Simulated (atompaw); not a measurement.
## Varying the PAW (atompaw) potential for Cm (Z = 96)

Base potential:

atompaw 4.2.0.5 input, output lines left out:

```
Cm 96
GGA-PBE scalarrelativistic loggrid 2001 logderivrange -6 5 276
7 7 6 5 0 0
7 0 1.5
7 1 0
6 2 1
5 3 7
0 0 0
c
c
c
c
c
v
v
c
c
c
c
v
v
c
c
c
v
c
v
3
3.00 2.35 2.20 2.80
n
n
y
4
n
y
-0.1
n
bloechl gaussian
4 0 troulliermartins
```

All-electron outer shells of the reference configuration (PBE, scalar-relativistic, ld1.x):

```json
{"shell": "5p", "level (eV)": "-250.55", "outermost node (bohr)": "0.38", "outermost maximum (bohr)": "0.65"}
{"shell": "5d", "level (eV)": "-124.10", "outermost node (bohr)": "0.40", "outermost maximum (bohr)": "0.73"}
{"shell": "6s", "level (eV)": "-59.12", "outermost node (bohr)": "0.72", "outermost maximum (bohr)": "1.23"}
{"shell": "6p", "level (eV)": "-29.02", "outermost node (bohr)": "0.82", "outermost maximum (bohr)": "1.49"}
{"shell": "5f", "level (eV)": "-9.86", "outermost node (bohr)": "0.40", "outermost maximum (bohr)": "0.91"}
{"shell": "7s", "level (eV)": "-7.12", "outermost node (bohr)": "1.60", "outermost maximum (bohr)": "3.19"}
{"shell": "6d", "level (eV)": "-4.79", "outermost node (bohr)": "0.98", "outermost maximum (bohr)": "2.22"}
{"shell": "7p", "level (eV)": "-3.19", "outermost node (bohr)": "2.05", "outermost maximum (bohr)": "4.47"}
```

Cutoffs, loose and tight: the cutoffs (Ry, on a coarse ladder) from which the occupation-weighted sum of valence levels, in a spherical-Bessel basis at the reference potential, stays within 10 and 1 mRy of its value at 400 Ry. They see the waves, projectors and local potential, not the compensation charge or the core. A dash means not determined.

A true bound ghost makes a file unfit for plane-wave use even where its test errors are small: the radial tests pick states by their node count and pass the ghost by.

| change | outcome | cutoff, loose | cutoff, tight | bound ghosts |
| --- | --- | --- | --- | --- |
| base | generated, no UPF (negative core plus compensation charge) | 50 Ry | 70 Ry | none |
| core correction smooth core density matched at 2.04 bohr | generated, no UPF (negative core plus compensation charge) | 50 Ry | 70 Ry | none |
| local potential bessel scheme, radius 2.20 bohr | generated | 30 Ry | 35 Ry | none |
| augmentation gaussian compensation charge, radius 2.10 bohr; PAW radius 3.00 bohr; waves and projectors: bloechl | generated, no UPF (negative core plus compensation charge) | 50 Ry | 70 Ry | none |
| augmentation besselshape compensation charge, radius 2.35 bohr; PAW radius 3.00 bohr; waves and projectors: bloechl | generated | 50 Ry | 70 Ry | none |
| wave 5f channel at -0.1 Ry becomes 5f channel at -0.12 Ry | generated, no UPF (negative core plus compensation charge) | 50 Ry | 70 Ry | none |
| local potential troulliermartins scheme with l = 4 at 0 Ry, radius 1.78 bohr | failed: atompaw: terminating projector 1000 | – | – | – |
| reference 5f7 6s2 6p6 6d1 7s2 7p0 | generated, no UPF (negative core plus compensation charge) | 50 Ry | 70 Ry | none |
| all radii scaled by about 1.05 (s 1.88, p 3.14, d 3.14, f 1.00 bohr); local potential troulliermartins scheme with l = 4 at 0 Ry, radius 2.30 bohr; augmentation gaussian compensation charge, radius 2.46 bohr; PAW radius 3.14 bohr; waves and projectors: bloechl; core correction smooth core density matched at 2.92 bohr | generated, no UPF (negative core plus compensation charge) | 45 Ry | 60 Ry | none |
| all radii scaled by about 0.75 (s 1.36, p 2.26, d 2.26, f 0.72 bohr); local potential troulliermartins scheme with l = 4 at 0 Ry, radius 1.66 bohr; augmentation gaussian compensation charge, radius 1.78 bohr; PAW radius 2.26 bohr; waves and projectors: bloechl; core correction smooth core density matched at 2.10 bohr | generated, no UPF (negative core plus compensation charge) | 100 Ry | 140 Ry | s, p |
| waves 6s (bound): rc 1.80 bohr; 7s (bound): rc 3.00 bohr; 6p (bound): rc 3.00 bohr; 7p (bound): rc 2.55 bohr; 6d (bound): rc 3.00 bohr; 6d channel at 4 Ry: rc 3.00 bohr; 5f (bound): rc 0.95 bohr; 5f channel at -0.1 Ry: rc 0.95 bohr; augmentation gaussian compensation charge, radius 2.35 bohr; PAW radius 3.00 bohr; waves and projectors: custom rrkj vanderbiltortho | generated | 160 Ry | 260 Ry | none |

Q: What comes out with this change to the base: waves 6s (bound): rc 1.80 bohr; 7s (bound): rc 3.00 bohr; 6p (bound): rc 3.00 bohr; 7p (bound): rc 2.55 bohr; 6d (bound): rc 3.00 bohr; 6d channel at 4 Ry: rc 3.00 bohr; 5f (bound): rc 0.95 bohr; 5f channel at -0.1 Ry: rc 0.95 bohr; augmentation gaussian compensation charge, radius 2.35 bohr; PAW radius 3.00 bohr; waves and projectors: custom polynom vanderbiltortho?

A: outcome: generated; cutoff, loose: 180 Ry; cutoff, tight: 230 Ry; bound ghosts: p.

Q: What comes out with this change to the base: all radii scaled by about 0.75 (s 1.34, p 2.24, d 2.24, f 0.70 bohr); local potential troulliermartins scheme with l = 4 at 0 Ry, radius 1.64 bohr; augmentation gaussian compensation charge, radius 1.76 bohr; PAW radius 2.24 bohr; waves and projectors: bloechl; core correction smooth core density matched at 2.10 bohr?

A: outcome: failed: atompaw: The overlap operator has at least one negative eigenvalue!. Cause: the overlap operator built from these waves and projectors is not positive definite.

Timing: 13 timed runs behind this (2 unconverged or failed) lasted 9.6 to 14 s of wall time each (median 10 s), on one thread (processor not recorded).
